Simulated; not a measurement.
Reaction (formal exchange of groups at the Si–C bond): `FC1=C([SiH3])N1` + `FC1(F)C[SiH2]1` → `FC1([SiH3])C[SiH2]1` + `FC1=C(F)N1`

Calculated with an electronic-structure code (gas phase, PBE0-D4/def2-TZVP geometries, no zero-point term in ΔE). CBS: MP2 limit from def2 TZ/QZ plus the TZ coupled-cluster correction, frozen cores. Functionals use def2-TZVPP. HSE06 is defined as in plane-wave codes.

CCSD(T)/CBS gives +1.11 eV.

Q: Another level gave +1.13 eV. Which?
A. HSE06/def2-TZVPP
B. LDA (SPW92)/def2-TZVPP
C. BLYP/def2-TZVPP
D. SCS-MP2/def2-TZVPP

A: D. SCS-MP2/def2-TZVPP 1.13, BLYP 1.19, LDA (SPW92) 1.02, HSE06 1.09 eV.

Largest T1 diagnostic among the species: 0.014.

In def2-TZVPP, CCSD(T) changes the Hartree–Fock value by −0.17 eV (the triples alone add −0.00 eV) and MP2 changes it by −0.15 eV. The D4 term adds −0.05 eV with B3LYP and −0.03 eV with PBE0; it sums over pairs of atoms, weighted by their polarisabilities, and B3LYP, whose exchange is more repulsive, gets the larger term. Leaving LDA and LC-ωPBE aside and taking each functional with its dispersion term where it has one, the values, not all of them listed here, spread over 0.16 eV, from revPBE-D4 to B97M-V. LDA lies −0.06 eV from PBE without D4.

B3LYP here is the variant with VWN-RPA as its local correlation; programs differ in this.

CCSD(T)/CBS has its own doubt, a few kJ/mol and more with outer-core shells, so smaller differences from it don't rank the levels.

Wall-clock times of runs on species here (6 to 12 atoms): revPBE-D4/def2-TZVPP single point (4 runs), 2.4 to 3.2 s each; LC-wPBE/def2-TZVPP single point (4 runs), 3 to 3.8 s each; PBE0-D4/def2-TZVP relaxation (4 runs), 36 to 69 s each; PBE0-D4/def2-TZVP vibrational analysis (4 runs), 2 to 3.2 min each. They ran on 2 to 4 threads of various Arm Neoverse processors. The hosts were shared, and the program was a development build.
